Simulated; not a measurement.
Problem. These are the eigenvalues of the occupied orbitals of an atom or ion with whole-number occupations (Ry). Calculated with a radial shooting solver on a logarithmic mesh with Libxc functionals: scalar-relativistic Kohn-Sham, r2SCAN, spin-polarised, spherical densities, finite nucleus; meta-GGA in the generalised Kohn-Sham scheme; Fermi nuclear charge, rms radius of each element as measured or else 0.836 A^(1/3) + 0.57 fm.

orbital  eigenvalue
1s        -7057.927
2s        -1285.279
2p        -1093.873
3s        -317.6155
3p        -263.0895
3d        -209.8217
4s        -78.47219
4p        -60.54137
4d        -40.44870
4f        -18.50827
5s        -17.97546
5p        -12.80574
5d         -6.95942
6s         -5.07005

Which element is it, and in what charge state? The configuration may be excited. Open shells, if any, are filled with parallel spins first.

Solution. Z = 85, astatine, charge +5: At5+ in [Hg]. The list shows which subshells hold electrons but not how many an open one holds; the 1s level, -3529 hartree, gives Z - s = 84.0 by -(Z - s)^2/2, which with screening and relativity narrows Z to a few neighbours, and the depths of the outer levels then fix element, charge and occupations together.

Cost: the run behind this needed 0.25 s on one thread (processor not recorded).
